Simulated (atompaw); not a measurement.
Pseudopotential generation for Te (Z = 52): PAW (atompaw), PBE, scalar-relativistic.

The input file (atompaw 4.2.0.5):

```
Te 52
GGA-PBE scalarrelativistic loggrid 1500 logderivrange -3 5 201
5 5 4 0 0 0
5 1 4
0 0 0
c
c
c
c
v
c
c
c
v
c
c
2
1.90 1.40 1.70 1.60
y
-0.45
n
y
4.8
n
y
0.05
n
custom rrkj gramschmidtortho besselshape
bessel
1.60
1.90
1.90
1.90
1.90
PWSCFOUT
UPFDX 0.0125d0 UPFXMIN -7.d0 UPFZMESH 52.d0
END
```

Command:

```bash
atompaw < Te.input > Te.log
```

Resulting log (summary file):

```
[... start of the log left out ...]
 Total energy
   Total                    :   -13588.96329560156482
   Valence                  :     -362.37108569393689

 PAW parameters:
       lmax =            2
         rc =    1.9130255190976506
        irc =         1072
   rc_shape =    1.4096834545561199
    rc_vloc =    1.7079302234444003
    rc_core =    1.6067574612453746
   Vloc: truncated form - Vps(r)=A.sin(qr)/r for r<rc
   Projector type: RRKJ pseudization + Gram-Schmidt ortho.
   Bessel compensation charge shape zeroed at   1.4097E+00

 Number of basis functions     5
 No.   n  nodes  l      Energy         Cp coeff         Occ
  1    5    4    0   -0.1110462E+01  0.1000000E+01  0.2000000E+01
  2  999    5    0   -0.4500000E+00 -0.1939160E+00  0.0000000E+00
  3    5    3    1   -0.4375597E+00  0.1000000E+01  0.4000000E+01
  4  999    4    1    0.4800000E+01  0.1333346E+00  0.0000000E+00
  5  999    2    2    0.5000000E-01  0.1000000E+01  0.0000000E+00

 Eigenvalues of overlap operator (in the basis of projectors):
    1       -6.99536863E-02
    2        1.37883747E-02
    3        4.10541405E-01
    4        4.63635538E+00
    5        1.46057175E+02

The overlap operator has at least one negative eigenvalue!
It might be not positive definite...
Program is stopping.
This probably means that your projectors are too similar
or that your PAW basis is incomplete.
Advice: try to change your input parameters (f.i. : reference energies).
```

The run stopped because the overlap operator built from these waves and projectors is not positive definite.

The run took about 2.6 s on one core of a shared server CPU.
